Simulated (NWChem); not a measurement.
```json
[
 {"": "A", "SMILES": "ClC1CC1", "formula": "C3H5Cl", "geometry optimised at": "PBE0/def2-SVP"},
 {"": "B", "SMILES": "C[O][Sn][NH2]", "formula": "CH5NOSn, singlet", "geometry optimised at": "PBE-D3(BJ)/def2-SVP"},
 {"": "C", "SMILES": "[Ge]([F])([Cl])([F])[Cl]", "formula": "GeCl2F2", "geometry optimised at": "PBE0/def2-SVP"},
 {"": "D", "SMILES": "[Sn]([I])[Cl]", "formula": "SnICl, singlet", "geometry optimised at": "PBE0/def2-SVP"}
]
```

Question: Rank by dipole moment, lowest first, as NWChem gives it at BLYP/def2-SVP; def2 core potentials past Kr. Flexible species stand in one conformer each, which need not be the lowest.

Answer: C (1.12 D), A (1.57 D), B (2.15 D), D (2.65 D)
